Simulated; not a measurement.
A made-up structure of C₂H₄BCl, singlet:

C1  (-0.994, -1.031, -0.617)
C2  (-0.047, -0.516, 0.244)
B3  (0.599, 0.840, 0.244)
Cl4  (-2.209, -1.725, -1.702)
H5  (0.213, 1.501, -0.615)
H6  (0.394, 1.398, 1.228)
H7  (1.740, 0.758, 0.131)
H8  (0.269, -1.202, 1.032)
(Å)

It is relaxed with PBE-D4/def2-SVP and then PBE0-D4/def2-TZVP. Atoms count as bonded within 1.22 times the sum of their covalent radii (H–H: 0.88 Å). The end point is not checked to be a true minimum.

Question: Does its bonding change? (Judge from chemistry; the calculation decides.)

Answer: The calculation gives: Yes. Formed: C1–H5; broken: B3–H5.

Where it ends: The first stage lowers the energy by 4.11 eV in 28 steps. It ends as C₂H₄BCl ([BH2][CH][CH][Cl]):
C1  (-0.908, -0.284, -0.638)
C2  (0.178, -0.496, 0.112)
B3  (0.929, 0.720, 0.651)
Cl4  (-1.871, -1.520, -1.326)
H5  (-1.271, 0.710, -0.874)
H6  (0.523, 1.816, 0.388)
H7  (1.907, 0.600, 1.327)
H8  (0.479, -1.522, 0.304)
(Å)

Labels in which every atom is bracketed show which atoms are joined, not bond orders.

For scale, one of the runs: PBE0-D4/def2-TZVP relaxation, 154 basis functions, launched by `dft run in.yaml --threads 2 --pin off --events-out ev --progress --plain --max-ram 4352MiB`. Hardware: 2 CPU threads of an Arm Neoverse V1, shared host. Wall time about 24 s.
